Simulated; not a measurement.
`B[SiH2]CCl` + `ClC1=C[SiH2]1` → `B[SiH2]Cl` + `ClCC1=C[SiH2]1` at 600 K and 1 bar (redistribution).

Isolated molecules relaxed with PBE0-D4/def2-TZVP; ΔE leaves out vibrations. CCSD(T)/CBS is the MP2 limit (def2-TZVPP, def2-QZVPP) plus CCSD(T) − MP2 in def2-TZVPP, frozen cores. One conformer a species, not always the lowest. Close contacts that the SMILES don't draw, and that count in the energies: Cl···B 2.22 Å in `B[SiH2]CCl`.

```
         species  CCSD(T)/CBS energy (Eh)  H − E (kJ/mol)  S (J/(mol·K))
    `B[SiH2]CCl`               -815.27148           231.3          411.3
 `ClC1=C[SiH2]1`               -826.68601           144.4          361.8
     `B[SiH2]Cl`               -776.05948           145.5          370.9
`ClCC1=C[SiH2]1`               -865.94776           231.8          421.0
```

H − E and S are ideal-gas, rigid-rotor, harmonic terms from PBE0-D4/def2-TZVP, for one conformer and one mirror image of each species. 1 Eh = 2625.50 kJ/mol, R = 8.31446 J/(mol·K).

**Question.** By hand: ΔE, ΔH, ΔS and ΔG.

**Answer.** ΔE = (-776.05948) + (-865.94776) − (-815.27148) − (-826.68601) = -0.04975 Eh = -130.6 kJ/mol. Δ(H − E) = 145.5 + 231.8 − 231.3 − 144.4 = 1.6, so ΔH = -129.0 kJ/mol. ΔS = 370.9 + 421.0 − 411.3 − 361.8 = 18.8 J/(mol·K). ΔG = -129.0 − 600 × (18.8)/1000 = -140.3 kJ/mol.

**Question.** By hand: the equilibrium constant, and the temperature at which ΔG would vanish if ΔH and ΔS stayed fixed.

**Answer.** log₁₀ K = −ΔG/(RT ln 10) = 12.2. ΔH and −TΔS have one sign here, so there is no such temperature.

ΔH outweighs TΔS. A doubt of 5 kJ/mol in ΔE shifts log₁₀ K by 0.4 here. Other conformers and mirror images would add mixing entropy, several J/(mol·K) or more a flexible species. Modes under 60 cm⁻¹, often nearly free rotors, make the harmonic entropy too high. These are equilibria of isolated gas molecules and say nothing of rates. Largest T1 diagnostic: 0.013 (customary marks: 0.02 for closed shells, 0.045 for open ones).

Wall-clock times of runs on species here (7 to 10 atoms): PBE0-D4/def2-TZVPP single point (4 runs), 1.6 to 4.1 s each; MP2/def2-QZVPP single point (4 runs), 7.5 to 30 s each; PBE0-D4/def2-TZVP relaxation (4 runs), 8 to 49 s each; CCSD(T)/def2-TZVPP single point (4 runs), 15 s to 1.9 min each; PBE0-D4/def2-TZVP vibrational analysis (4 runs), 45 s to 2.9 min each. They ran on 2 to 4 threads of Arm Neoverse V2 or Intel Xeon Platinum 8259CL. The hosts were shared, so the times are rough. The program was a development build.
